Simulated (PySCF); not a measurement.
**How exact exchange moves a shielding**

Molecule: SMILES N[SiH2][CH2][GeH3], CH$_{9}$GeNSi.

Molfile (atoms numbered from 1):
```
CH9GeNSi
     RDKit          3D

 13 12  0  0  0  0  0  0  0  0999 V2000
   -1.7176    0.7850   -0.3243 N   0  0  0  0  0  0  0  0  0  0  0  0
   -1.1047   -0.8359   -0.2112 Si  0  0  0  0  0  4  0  0  0  0  0  0
    0.7211   -0.8130   -0.6368 C   0  0  0  0  0  0  0  0  0  0  0  0
    1.6526    0.7261    0.1430 Ge  0  0  0  0  0  4  0  0  0  0  0  0
   -1.6906    1.2794   -1.2094 H   0  0  0  0  0  0  0  0  0  0  0  0
   -2.5456    1.0421    0.2008 H   0  0  0  0  0  0  0  0  0  0  0  0
   -1.7992   -1.8438   -1.0855 H   0  0  0  0  0  0  0  0  0  0  0  0
   -1.3162   -1.2558    1.2084 H   0  0  0  0  0  0  0  0  0  0  0  0
    0.8612   -0.7856   -1.7305 H   0  0  0  0  0  0  0  0  0  0  0  0
    1.1955   -1.7430   -0.2826 H   0  0  0  0  0  0  0  0  0  0  0  0
    1.2325    0.9278    1.6107 H   0  0  0  0  0  0  0  0  0  0  0  0
    3.1786    0.4904    0.0997 H   0  0  0  0  0  0  0  0  0  0  0  0
    1.3393    2.0038   -0.6560 H   0  0  0  0  0  0  0  0  0  0  0  0
  1  2  1  0
  2  3  1  0
  3  4  1  0
  1  5  1  0
  1  6  1  0
  2  7  1  0
  2  8  1  0
  3  9  1  0
  3 10  1  0
  4 11  1  0
  4 12  1  0
  4 13  1  0
M  END
```

GIAO shieldings (ppm, equivalent atoms averaged) in PySCF 2.14.0 with density-fitted response routines on the PBE0-D3(BJ)/def2-SVP geometry, basis pcSseg-1, gas phase, non-relativistic:

```tsv
functional	exact exchange (%)	σ(N1)	σ(Si2)	σ(Ge4)
BLYP	0	246.3	356.5	1476.1
BP86	0	249.5	363.9	1492.7
PBE	0	250.1	364.5	1499.2
B3LYP	20	250.7	369.2	1520.2
PBE0	25	254.9	380.3	1552.1
mPW1PW91	25	253.9	379.1	1543.9
HF	100	261.7	422.2	1685.5
```

(1) Fit each shielding as a line in the percentage of exact exchange.

(2) What does the line predict for BHandHLYP (50 %), and what does the run give?

## Answers

(1) σ(N1) = 249.3 + 0.13 x (rms 1.6 ppm); σ(Si2) = 361.7 + 0.61 x (rms 3.3 ppm); σ(Ge4) = 1490.7 + 1.97 x (rms 8.9 ppm). The functionals also differ in their semilocal parts, which the line can't hold; Hartree–Fock has no correlation at all.

(2) σ(N1): 255.8 predicted, 255.7 computed; σ(Si2): 392.2 predicted, 388.3 computed; σ(Ge4): 1589.2 predicted, 1584.9 computed ppm.

Timing: 8 timed runs behind this (inputs of 13 atoms) took 7.5 to 16 s of wall time each (median 12 s), on one thread of Arm Neoverse V2. For example: HF/pcSseg-1 NMR shielding, 7.5 s; BHandHLYP/pcSseg-1 NMR shielding, 11 s; B3LYP/pcSseg-1 NMR shielding, 12 s; mPW1PW91/pcSseg-1 NMR shielding, 12 s; BLYP/pcSseg-1 NMR shielding, 16 s; BP86/pcSseg-1 NMR shielding, 16 s. Each time covers all that its run computed. The hosts were shared with other jobs.
